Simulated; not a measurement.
Np XLII, configuration [Kr] 4d9.75 4f6 5d0.25 (fractional occupations, a model configuration). Calculated with a radial shooting solver on a logarithmic mesh with Libxc functionals: Dirac Kohn-Sham, HCTH/407, spin-unpolarised, spherical densities, finite nucleus; open shells fill j = l - 1/2 first; Fermi nuclear charge, rms radius 5.7436 fm. Some entries of the table are withheld. Estimate them.

| orbital | occ. | eigenvalue (eV) | <1/r> (bohr^-1) |
|---|---|---|---|
| 1s1/2 | 2 | (1) | 124.8 |
| 2s1/2 | 2 | (2) | 31.65 |
| 2p1/2 | 2 | -23182.52 | 31.64 |
| 2p3/2 | 4 | -19142.81 | 23.08 |
| 3s1/2 | 2 | -7281.427 | 11.56 |
| 3p1/2 | 2 | (3) | (4) |
| 3p3/2 | 4 | (5) | (6) |
| 3d3/2 | 4 | -5436.982 | 9.111 |
| 3d5/2 | 6 | -5246.027 | 8.660 |
| 4s1/2 | 2 | -2958.162 | 5.184 |
| 4p1/2 | 2 | -2800.189 | 5.094 |
| 4p3/2 | 4 | -2523.962 | 4.327 |
| 4d3/2 | 4 | -2273.049 | 4.187 |
| 4d5/2 | 5.75 | -2219.141 | 4.033 |
| 4f5/2 | 6 | -1903.248 | 3.833 |
| 4f7/2 | 0 | -1887.464 | 3.777 |
| 5s1/2 | 0 | -1563.209 | 2.756 |
| 5p1/2 | 0 | -1490.450 | (7) |
| 5p3/2 | 0 | -1385.827 | (8) |
| 5d3/2 | 0.25 | -1271.027 | 2.297 |
| 5d5/2 | 0 | -1250.236 | 2.237 |
| 5f5/2 | 0 | -1113.272 | 2.107 |
| 5f7/2 | 0 | -1107.112 | 2.085 |
| 6d3/2 | 0 | -826.7147 | (9) |
| 6d5/2 | 0 | -815.7305 | (10) |

Answer. 
(1) 1s1/2 eigenvalue (eV): -120377.0
(2) 2s1/2 eigenvalue (eV): -23938.94
(3) 3p1/2 eigenvalue (eV): -6933.884
(4) 3p1/2 <1/r> (bohr^-1): 11.47
(5) 3p3/2 eigenvalue (eV): -5991.170
(6) 3p3/2 <1/r> (bohr^-1): 9.216
(7) 5p1/2 <1/r> (bohr^-1): 2.695
(8) 5p3/2 <1/r> (bohr^-1): 2.392
(9) 6d3/2 <1/r> (bohr^-1): 1.501
(10) 6d5/2 <1/r> (bohr^-1): 1.470

Timing: the calculation behind this took 0.14 s (wall time) on one thread (processor not recorded).
